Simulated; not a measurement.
The numbers below are computed, except where a source is named.
Mt I, 109 electrons, occupied as [Rn] 5f14 6d7 7s2 (a chosen configuration; the ground configuration is not known).

Level of theory: scalar-relativistic Kohn-Sham, exchange-only B88, spin-unpolarised, spherical densities, point nucleus (a radial shooting solver on a logarithmic mesh with Libxc functionals).

Energy parts (hartree):
| part | energy |
|---|---|
| total | -43697.8731 |
| kinetic | 57372.2809 |
| electron-nucleus | -116102.6979 |
| Hartree | 15677.2641 |
| exchange | -644.7203 |

Orbitals (lengths in bohr, moments of r in powers of bohr):
orbital	occ.	eigenvalue (hartree)	<1/r>
1s	2	-6602.105	178.3
2s	2	-1326.231	41.93
2p	6	-1008.766	30.22
3s	2	-352.2972	14.97
3p	6	-267.4256	11.81
3d	10	-214.2481	10.68
4s	2	-98.82033	6.536
4p	6	-71.40142	5.345
4d	10	-51.15238	4.792
4f	14	-31.91586	4.439
5s	2	-24.73136	3.076
5p	6	-15.70969	2.522
5d	10	-8.44726	2.145
6s	2	-4.11963	1.366
6p	6	-1.82000	1.039
5f	14	-1.79089	1.679
7s	2	-0.27067	0.4691
6d	7	-0.18069	0.6510

The highest occupied level is 6d at -4.917 eV. Summed over all electrons, <r^2> = 83.15 bohr^2, which gives a Langevin (diamagnetic) susceptibility term of -65.9 x 10^-6 cm^3/mol. The density falls to 0.001 e/bohr^3 at r = 4.58 bohr.

The calculation behind this took 0.25 s of wall time on one thread (processor not recorded).
